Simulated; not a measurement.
The berkelium ion Bk35+, configuration [Kr] 4d10 4f14 5s2. Calculated with a radial shooting solver on a logarithmic mesh with Libxc functionals: scalar-relativistic Kohn-Sham, r2SCAN, spin-polarised, spherical densities, finite nucleus; meta-GGA in the generalised Kohn-Sham scheme; Fermi nuclear charge, rms radius 5.82 fm (estimated from 0.836 A^(1/3) + 0.57 fm).

Normalised radial functions P(r) = r R(r), r in bohr:

```
   r/bohr * 4d (the largest magnitude, 1.98, reaches the edge; | marks zero)
 0.001115                             *
 0.001452                             *
 0.001875                             *
 0.002422                             *
 0.003129                             *
 0.004042                             *
 0.005221                             *
 0.006744                             *
 0.008711                             *
  0.01134                             |*
  0.01465                             |*
  0.01893                             | *
  0.02445                             |  *
  0.03158                             |     *
   0.0408                             |        *
   0.0527                             |           *
  0.06808                             |               *
  0.08864                             |               *
   0.1145                             |           *
   0.1479                             | *
   0.1911                 *           |
   0.2468     *                       |
   0.3188  *                          |
   0.4118        *                    |
    0.532                  *          |
   0.6927                         *   |
   0.8948                            *|
    1.156                             *
    1.493                             *
```

4d: eigenvalue -1945.9 eV, 1 radial node at r = 0.153 bohr, <r> = 0.322 bohr, 90 % of the charge inside 0.473 bohr.

Timing: the run behind this took 0.27 s of wall time on one thread (processor not recorded).
